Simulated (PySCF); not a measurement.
From one molecule to another.

First species: C4H11F3OSi2.
SMILES with atom numbers: `[CH3:1][Si:2]([CH3:3])([CH3:4])[O:5][SiH2:6][C:7]([F:8])([F:9])[F:10]` (hydrogens: H11, H12, H13 on C1; H14, H15, H16 on C3; H17, H18, H19 on C4; H20, H21 on Si6)

Second species: C3H4O2.
SMILES: `O(C=C)C=O`

Levels: PBE0/pcSseg-1 for dipole moment, HOMO energy, LUMO energy and HOMO–LUMO gap; GFN2-xTB for rotational constant A and rotational constant C. Geometries: GFN2-xTB. Each species is one conformer at its optimised geometry, gas phase, non-relativistic unless stated. Electronic properties by PySCF.

The conformers computed, where there is a choice (atom-mapped SMILES and torsion angles):
- `[CH3:1][Si:2]([CH3:3])([CH3:4])[O:5][SiH2:6][C:7]([F:8])([F:9])[F:10]`: C1–Si2–O5–Si6 177°, Si2–O5–Si6–C7 3°, O5–Si6–C7–F8 179°
- `[CH2:1]=[CH:2][O:3][CH:4]=[O:5]`: C1–C2–O3–C4 180°, C2–O3–C4–O5 0°

Values for the first species:

```
Dipole moment         : 2.57 D
HOMO energy           : -8.38 eV
LUMO energy           : 0.23 eV
HOMO–LUMO gap         : 8.61 eV
Rotational constant A : 1.619 GHz
Rotational constant C : 0.520 GHz
```

(1) Estimate the same properties for the second species, and the change in each.

Answers

(1) 
| property | first | second | second less first |
| --- | --- | --- | --- |
| dipole moment | 2.57 D | 1.74 D | -0.83 D |
| HOMO energy | -8.38 eV | -7.70 eV | +0.68 eV |
| LUMO energy | 0.23 eV | -0.62 eV | -0.85 eV |
| HOMO–LUMO gap | 8.61 eV | 7.08 eV | -1.53 eV |
| rotational constant A | 1.619 GHz | 21.108 GHz | +19.489 GHz |
| rotational constant C | 0.520 GHz | 2.766 GHz | +2.246 GHz |

On the first: The dipole matches unit charges of opposite sign 0.54 Å apart (1 e·Å = 4.8032 D).

On the second: The dipole matches unit charges of opposite sign 0.36 Å apart (1 e·Å = 4.8032 D).

Run times: of two timed runs behind this (PBE0/pcSseg-1 NMR shielding; inputs of 9 to 21 atoms), the shorter needed 4.5 s of wall time and the longer 58 s, on one thread of Arm Neoverse V1 (where recorded). Some hosts were shared with other jobs.
